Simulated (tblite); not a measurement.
C4H6NSi (doublet state).
Numbering: `[N:1]#[C:2][Si@H:3]1[CH:4][CH2:5][CH2:6]1` (hydrogens: H7 on Si3; H8 on C4; H9, H10 on C5; H11, H12 on C6)

Computed geometry: GFN2-xTB, gas phase. This method treats the open shell by occupation alone, without spin polarisation.

List the bond lengths, angles and torsions at this level.

```csv
bond,length (pm),order
N1≡C2,114.6,triple
C2–Si3,187.2,single
Si3–C4,185.2,single
C4–C5,148.7,single
C5–C6,154.3,single
Si3–C6,192.2,single
Si3–H7,146.4,single
C4–H8,107.7,single
C5–H9,109.5,single
C5–H10,109.5,single
C6–H11,108.6,single
C6–H12,108.7,single
```

Orders are formal, as drawn. A selection of angles:
```csv
angle,degrees
N1–C2–Si3,179.0
C2–Si3–C4,115.4
C2–Si3–C6,113.7
C2–Si3–H7,106.4
C4–Si3–C6,75.1
C4–Si3–H7,123.7
C6–Si3–H7,120.3
Si3–C4–C5,95.4
Si3–C4–H8,139.8
C5–C4–H8,124.8
C4–C5–C6,98.7
C4–C5–H9,112.8
C4–C5–H10,112.5
C6–C5–H9,113.6
C6–C5–H10,113.2
H9–C5–H10,106.1
C5–C6–H11,112.9
C5–C6–H12,113.0
Si3–C6–C5,90.8
Si3–C6–H11,115.7
Si3–C6–H12,116.4
H11–C6–H12,107.5
```

Dihedral angles: C2–Si3–C4–C5 110° (anticlinal); Si3–C4–C5–C6 -1° (synperiplanar); C4–C5–C6–Si3 1° (synperiplanar); C2–Si3–C6–C5 -112° (anticlinal).

Si3 (silicon bonded to 3 C and H) has angles from 75.1° to 123.7°. The 3 C–Si bonds span 1.852 Å (Si3–C4, drawn single) to 1.922 Å (Si3–C6, drawn single), a spread of 0.070 Å. The C–C distances run from 1.487 Å (C4–C5, drawn single) to 1.543 Å (C5–C6, drawn single), a spread of 0.056 Å. C4 (carbon bonded to C, Si and H) is planar (angles 139.8°, 124.8° and 95.4°, sum 360.0°, 0.00 Å off the plane of its three neighbours). The 4-membered ring Si3–C4–C5–C6 has internal angles of 75.1° to 98.7°; it is planar, 0.01 Å rms from its mean plane, widest ring torsion 1°.

Its GFN2-xTB frequencies are all real (lowest 72 cm⁻¹).

Wall times with 12 atoms in the input: GFN2-xTB harmonic vibrations run, 0.31 s; GFN2-xTB geometry optimisation, 0.4 s. They ran on one thread of Arm Neoverse V1. Each time covers all that its run computed. The hosts were shared, so the times are rough.
